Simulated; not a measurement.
All-electron atom: Li in [He] 2s1 (the NIST ground configuration). Calculated with a radial shooting solver on a logarithmic mesh with Libxc functionals: Dirac Kohn-Sham, BLYP, spin-unpolarised, spherical densities, point nucleus.

Normalised radial functions P(r) = r R(r) (large component), r in bohr:

r         1s1/2
0.03165  0.2688
0.03512  0.2951
0.03897  0.3237
0.04359  0.3570
0.04837  0.3904
0.05367  0.4264
0.06003  0.4678
0.06661  0.5089
0.07391  0.5524
0.08266  0.6019
0.09172  0.6500
0.1018   0.6999
0.1129   0.7512
0.1263   0.8075
0.1402   0.8601
0.1555   0.9122
0.174    0.9666
0.193    1.0145
0.2142   1.0587
0.2396   1.1007
0.2658   1.1330
0.2949   1.1575
0.3273   1.1727
0.3661   1.1773
0.4062   1.1695
0.4507   1.1492
0.5041   1.1129
0.5594   1.0657
0.6207   1.0062
0.6942   0.9295
0.7703   0.8485
0.8547   0.7602
0.9484   0.6674
1.061    0.5659
1.177    0.4735
1.306    0.3857
1.461    0.2992
1.621    0.2283
1.799    0.1678
2.012    0.1152
2.232    0.0777
2.477    0.0499
2.748    0.0304
3.074    0.0167
3.411    0.0089
3.785    0.0044
4.234    0.0019
4.697    0.0008
5.212    0.0003
5.83     0.0001
6.469    0.0000
7.178    0.0000
7.965    0.0000
8.909    0.0000
9.885    0.0000
10.97    0.0000
12.27    0.0000
13.61    0.0000

1s1/2: eigenvalue -52.065 eV, 0 radial nodes, <r> = 0.582 bohr, 90 % of the charge inside 1.06 bohr.

Cost: the run behind this took 0.03 s (wall time) on one thread (processor not recorded).
